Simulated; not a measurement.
Reactions of `[CH3][Mo](=[NH])(=[NH])[F]`.

Isolated molecules relaxed with PBE0-D4/def2-TZVP; ΔE leaves out vibrations. CCSD(T)/CBS adds triple-zeta CCSD(T) − MP2 to the extrapolated MP2 energy (def2 sets, frozen cores). This one scheme is used for every species. def2 core potentials past Kr. For Mo, Y outer-core shells are correlated without core-valence functions, which leaves a few kJ/mol of doubt a bond. One conformer a species, not always the lowest.

```csv
reaction,CCSD(T)/CBS(def2) (kJ/mol)
`[CH3][Mo](=[NH])(=[NH])[F]` + H–F → `[NH]=[Mo](=[NH])([F])[F]` + CH₄,?
`[CH3][Mo](=[NH])(=[NH])[F]` + NH₃ → `[NH]=[Mo](=[NH])([NH2])[F]` + CH₄,-72
`[CH3][Mo](=[NH])(=[NH])[F]` + HCl → `[NH]=[Mo](=[NH])([F])[Cl]` + CH₄,-136
`[CH3][Mo](=[NH])(=[NH])[F]` + HCl → `[CH3][Mo](=[NH])(=[NH])[Cl]` + H–F,-23
`[CH3][Mo](=[NH])(=[NH])[F]` + H₂O → `[CH3][Mo](=[NH])(=[NH])[OH]` + H–F,31
`[CH3][Mo](=[NH])(=[NH])[F]` + H₂O → `[NH]=[Mo](=[NH])([OH])[F]` + CH₄,-88
`[CH3][Mo](=[NH])(=[NH])[F]` + `[Cl][Y]([Cl])[Cl]` → `[CH3][Mo](=[NH])(=[NH])[Cl]` + `[F][Y]([Cl])[Cl]`,?
```

Fill in the missing values. (Estimate.)

Computed: `[CH3][Mo](=[NH])(=[NH])[F]` + H–F → `[NH]=[Mo](=[NH])([F])[F]` + CH₄: -113.5 kJ/mol; `[CH3][Mo](=[NH])(=[NH])[F]` + `[Cl][Y]([Cl])[Cl]` → `[CH3][Mo](=[NH])(=[NH])[Cl]` + `[F][Y]([Cl])[Cl]`: -22.2 kJ/mol.

Largest T1 diagnostic: 0.022, for `[NH]=[Mo](=[NH])([OH])[F]`.

Wall times of runs on species here (2 to 11 atoms): PBE0-D4/def2-TZVP relaxation (14 runs), 0.65 to 35 s each; PBE0-D4/def2-TZVP vibrational analysis (13 runs), 0.8 s to 2.3 min each. They ran on 2 to 4 threads of various AMD EPYC, Arm Neoverse and Intel Xeon processors (where recorded). Some hosts were shared, and the program was a development build.
